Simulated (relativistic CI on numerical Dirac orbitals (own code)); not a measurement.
# Hyperfine structure of Th LXXV, mass number 229

Calculated at this level of theory: Dirac-Coulomb-Breit CI, orbitals from a KLI potential per configuration, model QED (radiative potential, 1s self-energy scaled to tabulated hydrogen-like ionisation energies), unscaled Slater integrals (own radial code, finite nucleus).

CI space (outside the closed core [Ne]): 3s²3p⁴, 3s²3p³3d, 3s3p⁵, 3p⁶, 3s3p⁴3d, 3s3p³3d², 3p⁵3d, 3s²3p²3d4p, 3s²3p³4s, 3s3p³3d4s, 3p⁵4s, 3s²3p³4p, 3s²3p²3d², 3s²3p3d³, 3s3p²3d³, 3s²3p3d²4s, 3s²3p3d²4p, 3p⁴3d², 3p³3d³, 3p³3d²4s, 3p³3d²4p. Double excitations out of closed p, d and f shells are left out; levels of such configurations are missing from the list, as are those of other unlisted configurations, and high levels can miss mixing partners.

Nuclear spin I = 5/2, μ = 0.46 μN, Q = 3.11 b (tables of Stone and Pyykkö). The electronic factors are computed for point nuclear moments, without core polarisation or the Bohr-Weisskopf and QED corrections.

| Level | E (eV) | A (MHz) | B (MHz) |
| --- | --- | --- | --- |
| 3s²3p⁴ ³P2 | 0.000 | 78730 | 114000 |
| 3s²3p³3d ³F°4 | 505.558 | 39950 | 3.22e+06 |

Levels with J = 0, under 50 % of one LS term, or S terms without an open s electron are left out. Small factors come from cancelling terms and can be off by tens of per cent or more.

At this charge energies of transitions that change n are usually good to better than 1 %, and those within a shell (Δn = 0) to a few per cent.

(1) Give the hyperfine levels of 3s²3p⁴ ³P2 relative to its centre of gravity.

Answers

(1) With K = F(F + 1) − I(I + 1) − J(J + 1), E = AK/2 + B[¾K(K + 1) − I(I + 1)J(J + 1)]/[2I(2I − 1)J(2J − 1)]: F = 1/2: -471500, F = 3/2: -404600, F = 5/2: -264600, F = 7/2: -8981, F = 9/2: 422100 MHz.

LS names give the leading component of a level, which can be under half, so a name can repeat, a term be missing and a line seem to break the LS rules.

The run behind this took 3.3 s (wall time) on one thread of Arm Neoverse N1. The host was shared with other jobs.
